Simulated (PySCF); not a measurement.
CH4OZn, singlet, at a GFN2-xTB geometry (such geometries of metal compounds can be far from the true shape). Base run: DF-R2SCAN/cc-pVDZ (PySCF).

The PySCF input:
```python
from pyscf import gto, scf, dft

mol = gto.Mole()
mol.atom = '''
    Zn   -0.017256    0.014696    0.176109
    C    -0.169991    1.585298   -1.038686
    H    -0.894382    2.312936   -0.697578
    H    -0.478570    1.232777   -2.016775
    H     0.783222    2.088236   -1.145615
    O     0.232777   -1.667910    0.450131
    H     0.265150   -2.243340    1.207772
'''
mol.basis = 'cc-pvdz'
mol.charge = 0
mol.spin = 0
mol.verbose = 4
mol.build()

mf = dft.RKS(mol)
mf.xc = 'r2scan'
mf = mf.density_fit(auxbasis='def2-universal-jkfit')
mf.kernel()
```

Variants of this job, named by their change:

```tsv
change	ΔE vs base (eV)	<S^2>	SCF cycles	outcome
base	0.00	0.000	11	converged
charge = 2; multiplicity = 1	-	-	50	not converged
charge = -1; multiplicity = 2	0.75	0.752	13	converged
charge = 0; multiplicity = 5	10.86	6.009	19	converged
reference = unrestricted	0.00	0.000	12	converged
charge = 0; multiplicity = 3; reference = restricted open-shell	-	-	50	not converged
charge = 0; multiplicity = 3	-	-	40	not converged
charge = 1; multiplicity = 2	-	-	50	not converged
charge = 1; multiplicity = 4	15.09	3.759	19	converged
charge = 1; multiplicity = 2; reference = restricted open-shell	-	-	50	not converged
charge = 0; multiplicity = 5; reference = restricted open-shell	11.00	6.000	26	converged
```

Open shells are given as the SCF converged; they aren't shown to be the lowest states, and a large step between rows can be another state.

All states are at the same geometry, so the differences are vertical. Another spin state of an ion may lie lower. Anions depend strongly on diffuse functions, and one that lies above the neutral species isn't bound at this level. A row whose <S^2> is well above S(S+1) is a mixture of spin states.
